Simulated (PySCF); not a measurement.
Core levels of 2-bromo-1-fluorobenzene (SMILES Fc1ccccc1Br)

Mapped SMILES: `[F:1][c:2]1[cH:3][cH:4][cH:5][cH:6][c:7]1[Br:8]`. Each H is labelled by its parent atom.

Calculated values (PySCF 2.14.0): core levels, PBE/pcJ-1 (dyall-v2z on Br), gas phase, Gaussian nuclear model, structure from PBE0-D3(BJ)/def2-SVP.

Spinor energies are not binding energies: they lack relaxation and carry the functional's self-interaction error, while the splittings of deep shells compare well with spectra.

Problem. List the spinor energies −ε of Br8 between 25 eV and 9 keV with their spin–orbit splittings (2c X2C, spin–orbit coupling included (SNSO)).

Solution. 
```json
{"shell": "2s", "−ε (eV)": "1730.3", "splitting (eV)": ""}
{"shell": "2p1/2", "−ε (eV)": "1557.8", "splitting (eV)": "47.01"}
{"shell": "2p3/2", "−ε (eV)": "1510.8", "splitting (eV)": ""}
{"shell": "3s", "−ε (eV)": "237.02", "splitting (eV)": ""}
{"shell": "3p1/2", "−ε (eV)": "177.12", "splitting (eV)": "6.81"}
{"shell": "3p3/2", "−ε (eV)": "170.31", "splitting (eV)": ""}
{"shell": "3d3/2", "−ε (eV)": "66.51", "splitting (eV)": "1.06"}
{"shell": "3d5/2", "−ε (eV)": "65.45", "splitting (eV)": ""}
```

Problem. What binding energies does ΔSCF with one localised hole give?

Solution. 
```tsv
atom	line	binding energy (eV)	−ε less binding energy (eV)	partner line (eV)
Br8	3d5/2	76.02	-10.57	3d3/2 77.08
```

−ε falls short of the binding energy where the functional's self-interaction lifts the orbital by more than relaxation lowers the ion. The partner line adds the orbital splitting. Absolute values are off by a few eV, shifts between compounds are better.

The PySCF run behind this (12 atoms in its input) needed 73 s of wall time on one thread of Arm Neoverse V2, with a peak memory of 1.4 GiB. The host was shared with other jobs.
